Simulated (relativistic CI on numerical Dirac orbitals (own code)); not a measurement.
**Rf86+: q coefficients and field-shift factors**

Computed by Dirac-Coulomb-Breit CI, separate exchange-only KLI orbitals for each configuration, derivatives by finite differences, unscaled Slater integrals, QED left out (own radial code, finite nucleus).

CI space (outside the closed core [Ne]): 3s²3p⁶, 3s²3p⁵3d, 3s3p⁶3d, 3s²3p⁵4s, 3p⁶3d², 3p⁵3d³, 3p⁵3d²4s. Double excitations out of closed p, d and f shells are left out; levels of such configurations are missing from the list, as are those of other unlisted configurations, and high levels can miss mixing partners.

With x = (α/α₀)² − 1 an excitation energy changes as ω = ω₀ + qx; K = 2q/ω₀ is the relative enhancement. Terms are leading LS components, so labels can repeat. The field-shift factor is F = δν/δ⟨r²⟩ for the transition from the lowest level.

Lowest level 3s²3p⁶ ¹S0.

```tsv
Level	ω₀ (cm⁻¹)	q (cm⁻¹)	K	F (GHz/fm²)
3s²3p⁵3d ³P°0	3036707	371800	0.245	349
3s²3p⁵3d ³P°1	3194799	378700	0.237	356
3s²3p⁵3d ³F°3	3207029	343600	0.214	352
3s²3p⁵3d ³D°2	3269343	363600	0.222	355
3s²3p⁵3d ³F°4	6152173	3.517e+06	1.14	828
3s²3p⁵3d ¹D°2	6229595	3.537e+06	1.14	829
3s²3p⁵3d ³D°3	6363902	3.54e+06	1.11	836
3s²3p⁵3d ¹P°1	6730244	3.576e+06	1.06	818
3s²3p⁵3d ³F°2	18712124	2.51e+07	2.68	-25800
3s²3p⁵3d ³D°1	19196526	2.525e+07	2.63	-26000
3s²3p⁵3d ³P°2	21780786	2.833e+07	2.6	-25400
3s²3p⁵3d ³F°3	21840383	2.833e+07	2.59	-25400
3s3p⁶3d ³D1	21954669	2.616e+07	2.38	-156000
3s3p⁶3d ³D2	22050384	2.619e+07	2.38	-156000
3s3p⁶3d ³D3	24985421	2.934e+07	2.35	-155000
3s3p⁶3d ¹D2	25172604	2.941e+07	2.34	-156000
3s²3p⁵4s ³P°2	40370707	-8.373e+06	-0.415	63000
3s²3p⁵4s ¹P°1	40423687	-8.353e+06	-0.413	62900
3p⁶3d² ³F2	44124713	5.237e+07	2.37	-312000
3p⁶3d² ³P0	44453883	5.242e+07	2.36	-312000
3p⁶3d² ³F3	47109871	5.557e+07	2.36	-311000
3p⁵3d³ ³D°2	47205589	5.272e+07	2.23	-311000
3p⁶3d² ³P2	47245895	5.558e+07	2.35	-311000
```

At this charge energies of transitions that change n are usually good to better than 1 %, and those within a shell (Δn = 0) to a few per cent.
